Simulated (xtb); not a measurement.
A geometry relaxed with GFN2-xTB (xtb 6.7.1), charge 0, multiplicity 1:

```xyz
7

C     -1.0517    -0.2421    -0.0033
C      0.0699     0.4560     0.1279
B      1.4743    -0.1006    -0.1235
O      2.5722    -0.5204    -0.3151
H     -2.0219     0.1905     0.1845
H     -1.0447    -1.2771    -0.3044
H      0.0021     1.4938     0.4339
```

Q: Write the SMILES and the bond lengths and angles.

A: `C=CB=O`
Bond lengths (Å): C1–C2 1.328, C1–H5 1.079, C1–H6 1.078, C2–B3 1.531, C2–H7 1.084, B3–O4 1.191. Angles (°): C2–C1–H5 122.1, C2–C1–H6 121.8, H5–C1–H6 116.1, C1–C2–B3 124.6, C1–C2–H7 118.6, B3–C2–H7 116.8, C2–B3–O4 179.3.
